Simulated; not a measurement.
Gas-phase electronic energies from the program, PBE0-D4/def2-TZVP geometries. CCSD(T)/CBS adds triple-zeta CCSD(T) − MP2 to the extrapolated MP2 energy (def2 sets, frozen cores). This one scheme is used for every species. DFT in def2-TZVPP. B3LYP here is the variant with VWN-RPA as its local correlation; programs differ in this. Each species was taken in one conformer, which may not be the lowest.

Reaction (ligand exchange at the Si–F bond): `F[SiH2][SiH3]` + `CBO` → `CBO[SiH2][SiH3]` + H–F

CCSD(T)/CBS gives +0.46 eV.

(1) Another level gave +0.50 eV. Which?
A. BLYP/def2-TZVPP
B. BHLYP/def2-TZVPP
C. B3LYP-D4/def2-TZVPP
D. r2SCAN0/def2-TZVPP

Largest T1 diagnostic among the species: 0.013.

Results:

(1) C. B3LYP-D4 0.50, r2SCAN0 0.54, BLYP 0.68, BHLYP 0.61 eV.

From BLYP to BHLYP (50 % exact exchange), in def2-TZVPP and without D4, ΔE moves by −0.07 eV. At CCSD(T), def2-SVP lies +0.10 eV from the extrapolated value and def2-TZVPP +0.01 eV. The D4 term adds −0.14 eV with B3LYP and −0.08 eV with PBE0; it sums over pairs of atoms, weighted by their polarisabilities, and B3LYP, whose exchange is more repulsive, gets the larger term.

CCSD(T)/CBS has its own doubt, a few kJ/mol and more with outer-core shells, so smaller differences from it don't rank the levels.

Wall-clock times of runs on species here (2 to 14 atoms): PBE0-D4/def2-TZVPP single point (4 runs), 0.15 to 5.5 s each; PBE0-D4/def2-TZVP vibrational analysis (4 runs), 1.2 s to 4.1 min each. They ran on 2 to 4 threads of Arm Neoverse V1 (where recorded). Some hosts were shared with other jobs. The program was a development build.
